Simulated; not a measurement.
Q: Po III, 82 electrons, occupied as [Hg] 6p2. Calculated with a radial shooting solver on a logarithmic mesh with Libxc functionals: Dirac Kohn-Sham, PBE, spin-unpolarised, spherical densities, point nucleus; open shells are shared between the two j in proportion to 2j + 1. Some entries of the table are withheld. Estimate them.

| orbital | occ. | eigenvalue (eV) | <r> (bohr) | <r^2> (bohr^2) |
|---|---|---|---|---|
| 1s1/2 | 2 | -93132.98 | 0.01553 | 0.0003352 |
| 2s1/2 | 2 | -16807.77 | 0.06464 | 0.005014 |
| 2p1/2 | 2 | -16153.81 | 0.05291 | 0.003516 |
| 2p3/2 | 4 | -13696.76 | 0.06208 | 0.004695 |
| 3s1/2 | 2 | -4092.487 | 0.1681 | 0.03246 |
| 3p1/2 | 2 | (1) | 0.1587 | 0.02944 |
| 3p3/2 | 4 | (2) | 0.1754 | 0.03573 |
| 3d3/2 | 4 | -2764.583 | 0.1521 | (3) |
| 3d5/2 | 6 | -2648.051 | 0.1571 | (4) |
| 4s1/2 | 2 | -965.8138 | 0.3698 | 0.1545 |
| 4p1/2 | 2 | (5) | 0.3704 | 0.1562 |
| 4p3/2 | 4 | (6) | 0.4052 | 0.1866 |
| 4d3/2 | 4 | -491.2551 | 0.4079 | 0.1921 |
| 4d5/2 | 6 | -465.7086 | 0.4189 | 0.2024 |
| 4f5/2 | 6 | (7) | 0.4261 | 0.2162 |
| 5s1/2 | 2 | -189.6577 | 0.8100 | 0.7346 |
| 4f7/2 | 8 | (8) | 0.4321 | 0.2222 |
| 5p1/2 | 2 | -144.3501 | 0.8594 | 0.8315 |
| 5p3/2 | 4 | -117.2060 | 0.9466 | 1.009 |
| 5d3/2 | 4 | -53.4113 | 1.147 | 1.513 |
| 5d5/2 | 6 | -49.9456 | 1.186 | 1.617 |
| 6s1/2 | 2 | -33.8817 | 1.974 | 4.363 |
| 6p1/2 | 0.666667 | -23.5127 | (9) | 5.957 |
| 6p3/2 | 1.33333 | -20.2923 | (10) | 7.340 |
| 7s1/2 | 0 | -10.6153 | 4.528 | 22.79 |

A: 
(1) 3p1/2 eigenvalue (eV): -3797.324
(2) 3p3/2 eigenvalue (eV): -3245.268
(3) 3d3/2 <r^2> (bohr^2): 0.02715
(4) 3d5/2 <r^2> (bohr^2): 0.02885
(5) 4p1/2 eigenvalue (eV): -836.9825
(6) 4p3/2 eigenvalue (eV): -700.0255
(7) 4f5/2 eigenvalue (eV): -194.2182
(8) 4f7/2 eigenvalue (eV): -188.2406
(9) 6p1/2 <r> (bohr): 2.300
(10) 6p3/2 <r> (bohr): 2.555

The calculation behind this took 0.23 s on one thread (processor not recorded).
